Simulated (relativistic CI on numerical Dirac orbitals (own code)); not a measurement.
U⁶³⁺: computed level list

Method of calculation: Dirac-Coulomb-Breit CI, KLI orbitals optimised for each configuration, model QED, unscaled Slater integrals (own radial code, finite nucleus).

Configurations in the expansion (outside the closed core [Ar]): 3d10 4s, 3d10 4p, 3d10 4d, 3d10 4f, 3d10 5s, 3d10 5p, 3d10 5d, 3d10 5f, 3d10 5g, 3d9 4p2, 3d9 4s2, 3d10 6s, 3d8 4s 4p2, 3d10 6p, 3d9 4p 4d, 3d10 6d, 3d10 6f, 3d9 4p 4f, 3d9 4s 4p, 3d8 4s 4d2, 3d9 4d2, 3d10 7s, 3d9 4d 4f, 3d8 4s 4f2, 3d9 4s 4d, 3d9 4f2, 3d10 8s, 3d9 4s 4f, 3d8 4s2 4p, 3d9 4s 5s, 3d8 4s2 4d, 3d9 4s 5p, 3d8 4s2 4f, 3d8 4s 4p 4d, 3d9 4s 5d, 3d9 4s 5f. Levels of other configurations are missing.

The lowest level is 3d10 4s 2S_1/2, with 100 % of that term; Hund's rules for 3d10 4s give 2S with J = 1/2, in agreement.

```csv
No.,Configuration,Term,J,E (eV),%,Next component (%),Landé g
1,3d10 4s,2S,1/2,0.00,100,,1.989
2,3d10 4p,2P°,1/2,148.37,100,,0.653
3,3d10 4p,2P°,3/2,471.50,100,,1.325
4,3d10 4d,2D,3/2,683.63,100,,0.790
5,3d10 4d,2D,5/2,749.95,100,,1.192
6,3d10 4f,2F°,5/2,972.26,100,,0.849
7,3d10 4f,2F°,7/2,992.02,100,,1.135
8,3d10 5s,2S,1/2,1828.70,100,,1.994
9,3d10 5p,2P°,1/2,1900.51,100,,0.658
10,3d10 5p,2P°,3/2,2054.30,100,,1.328
11,3d10 5d,2D,3/2,2156.69,100,,0.794
12,3d10 5d,2D,5/2,2189.25,100,,1.195
13,3d10 5f,2F°,5/2,2288.84,100,,0.852
14,3d10 5f,2F°,7/2,2299.88,100,,1.138
15,3d10 5g,2G,7/2,2354.13,100,,0.884
16,3d10 5g,2G,9/2,2359.01,100,,1.107
17,3d9 4s2,2D,5/2,2673.46,100,,1.182
18,3d10 6s,2S,1/2,2747.19,100,,1.997
19,3d10 6p,2P°,1/2,2787.31,100,,0.661
20,3d9 4s 4p,4P°,5/2,2801.06,29,29 4D°,1.260
21,3d9 4s 4p,2F°,7/2,2811.77,41,36 4F°,1.226
22,3d9 4s 4p,2F°,5/2,2812.50,39,26 2D°,1.128
23,3d9 4s 4p,2P°,3/2,2813.90,38,31 2D°,1.128
24,3d9 4s2,2D,3/2,2861.74,100,,0.780
25,3d10 6p,2P°,3/2,2872.55,100,,1.330
26,3d10 6d,2D,3/2,2929.64,100,,0.796
27,3d10 6d,2D,5/2,2948.08,100,,1.197
28,3d9 4p2(1S),2D,5/2,2966.13,37,18 4D,1.183
29,3d9 4s 4p,4F°,3/2,2989.72,64,17 2D°,0.614
30,3d9 4s 4p,2F°,5/2,3000.29,39,35 4F°,1.001
31,3d10 6f,2F°,5/2,3002.30,100,,0.854
32,3d9 4s 4p,2P°,3/2,3002.91,29,25 2D°,1.097
33,3d9 4s 4p,4D°,1/2,3004.29,53,40 2P°,0.417
34,3d10 6f,2F°,7/2,3008.86,100,,1.140
35,3d9 4s 4p,4F°,9/2,3124.08,100,,1.319
36,3d9 4s 4p,2D°,5/2,3129.82,42,31 4P°,1.311
37,3d9 4s 4p,2D°,3/2,3130.16,35,34 2P°,1.225
38,3d9 4s 4p,4D°,7/2,3130.98,58,31 2F°,1.304
39,3d9 4s 4p,2P°,1/2,3131.59,81,11 4P°,0.795
40,3d9 4s 4p,2F°,7/2,3150.45,74,14 4F°,1.176
41,3d9 4s 4p,2P°,3/2,3151.87,68,19 2D°,1.204
42,3d9 4s 4p,2D°,5/2,3154.59,66,19 2F°,1.153
43,3d9 4p2(1S),2D,3/2,3156.10,42,32 4F,0.779
44,3d10 7s,2S,1/2,3274.31,100,,1.997
45,3d9 4p2(3P),4D,7/2,3280.16,50,35 4F,1.302
46,3d9 4p2(1D),2G,9/2,3282.27,63,32 4F,1.167
47,3d9 4p2(3P),2P,3/2,3283.62,45,20 4P,1.276
48,3d9 4p2(3P),2F,5/2,3284.56,41,32 2D,1.084
49,3d9 4p2(1D),2P,1/2,3285.78,47,39 2S,1.260
50,3d9 4p2(3P),2D,3/2,3286.10,55,27 2P,0.969
51,3d9 4p2(3P),4P,5/2,3287.46,45,32 2D,1.306
52,3d9 4p2(1D),2F,7/2,3288.87,68,18 4F,1.142
53,3d9 4s 4p,4P°,1/2,3311.06,82,13 4D°,2.223
54,3d9 4s 4p,4D°,3/2,3315.94,42,39 4P°,1.343
55,3d9 4s 4p,2F°,7/2,3316.15,54,39 4F°,1.185
56,3d9 4s 4p,4D°,5/2,3318.68,40,24 4F°,1.209
57,3d9 4s 4p,2P°,1/2,3337.64,74,25 4D°,0.483
58,3d9 4s 4p,2F°,5/2,3339.45,68,16 2D°,0.939
59,3d9 4s 4d,4P,3/2,3339.79,45,34 4S,1.686
60,3d9 4s 4p,2D°,3/2,3342.17,65,14 2P°,0.862
61,3d9 4s 4d,2G,7/2,3344.98,49,34 4G,0.965
62,3d9 4s 4d,4D,5/2,3347.04,41,24 4F,1.249
63,3d9 4s 4d,2P,1/2,3349.69,33,28 2S,1.319
64,3d9 4s 4d,4G,9/2,3349.77,45,42 2G,1.150
65,3d9 4s 4d,2D,3/2,3353.73,39,22 2P,1.010
66,3d9 4s 4d,4F,7/2,3354.88,32,26 2F,1.177
67,3d9 4s 4d,2F,5/2,3355.79,45,19 2D,1.032
68,3d9 4s 4d,4G,11/2,3407.09,100,,1.260
69,3d9 4s 4d,2P,3/2,3409.65,53,21 4S,1.372
70,3d9 4s 4d,2P,1/2,3413.15,53,30 2S,0.978
```

Energies count from the lowest computed level; ° marks odd parity. Percentages are summed over parent terms; the parents shown are those of the largest component, closed shells are left out there.

The mean weight of the leading LS term, summed over parents, in these 70 levels is 70 %, and that of the leading jj configuration (from the same eigenvectors) 99 %, so the LS labels are nominal.

At this charge energies of transitions that change n are usually good to better than 1 %, and those within a shell (Δn = 0) to a few per cent.

LS names give the leading component of a level, which can be under half, so a name can repeat, a term be missing and a line seem to break the LS rules.

Cost: the calculation behind this took 4.5 s on one thread (processor not recorded).
